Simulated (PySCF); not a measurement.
A geometry optimisation on TcMe(CO)5, `[CH3][Tc](<-[C-]#[O+])(<-[C-]#[O+])(<-[C-]#[O+])(<-[C-]#[O+])<-[C-]#[O+]`.

Computed with PBE0-D3(BJ)/def2-SVP geometry optimisation, gas phase, def2 core potentials past Kr (PySCF 2.14.0). Start geometry: GFN2-xTB. A driver script takes a list of jobs; this job's settings line and coordinates (Å) are shown.

Input:
```
{"job": {"xc": "PBE0", "basis": "def2-SVP", "d3": "d3bj", "grid": 1, "maxiter": 30, "shake": 0.03, "kind": "geom"}, "charge": 0, "multiplicity": 1}
Tc     0.070450    -0.080640    -0.509100
C     -0.044850    -0.005100     1.760640
H      0.892840     0.184950     2.179930
H     -0.277030    -0.928390     2.177930
H     -0.695270     0.759420     2.137810
C      0.001080     0.014250    -2.491820
O      0.040730    -0.001750    -3.627310
C      2.000800     0.005730    -0.341240
O      3.066380     0.000860    -0.041030
C     -1.943780    -0.008300    -0.283500
O     -3.076450    -0.005260    -0.046620
C      0.034570     1.944350    -0.301640
O     -0.062580     3.089900    -0.124860
C     -0.039520    -1.942580    -0.318630
O     -0.000120    -3.103530    -0.126540
```

Output:
```
step   0  E = -686.34887222  max force = 0.100571
step   1  E = -686.37226569  max force = 0.021271
step   2  E = -686.37320761  max force = 0.012398
step   3  E = -686.37466009  max force = 0.003490
step   4  E = -686.37474425  max force = 0.001820
step   5  E = -686.37483559  max force = 0.000885
step   6  E = -686.37485655  max force = 0.000719
step   7  E = -686.37486757  max force = 0.000316
optimisation converged
```

Energies in Eh; «max force» is the largest Cartesian gradient component in Eh/bohr.

**Question.** Give the first gradient maximum in eV/Å.

**Answer.** With 1 Eh/bohr = 51.422 eV/Å, 5.172 eV/Å.

**Question.** How much energy does the optimisation release, in eV?

**Answer.** E(step 0) − E(last step) = 0.025995 Eh, which is 0.707 eV.

Main results: final energy -686.37487 Eh after 7 steps; dipole 0.12 D.

**Question.** Give the final coordinates.

**Answer.** 0.069 Å rms from the input after alignment:
```
atom  x, y, z in Å
Tc1    0.0066   -0.0111   -0.4762
C2    -0.0263    0.0105    1.7865
H3     0.9633    0.2519    2.1993
H4    -0.3316   -0.9652    2.1906
H5    -0.7362    0.7621    2.1614
C6     0.0173   -0.0087   -2.4365
O7     0.0214   -0.0024   -3.5810
C8     1.9807   -0.0080   -0.3000
O9     3.1087   -0.0071   -0.1412
C10   -1.9692   -0.0217   -0.3059
O11   -3.0971   -0.0289   -0.1469
C12    0.0040    1.9634   -0.2986
O13    0.0035    3.0911   -0.1378
C14    0.0116   -1.9868   -0.3118
O15    0.0105   -3.1154   -0.1578
```

**Question.** Estimate the wall time. Hardware: an Arm Neoverse V2 with one thread, no GPU, shared host with 96 logical CPUs at a one-minute load of 81. And the peak memory of the process?

**Answer.** About 4.3 min, with 1.2 GiB resident at the peak, the Python interpreter and its libraries included.
Labels such as C1 count atoms from 1, the log's own numbers from 0.
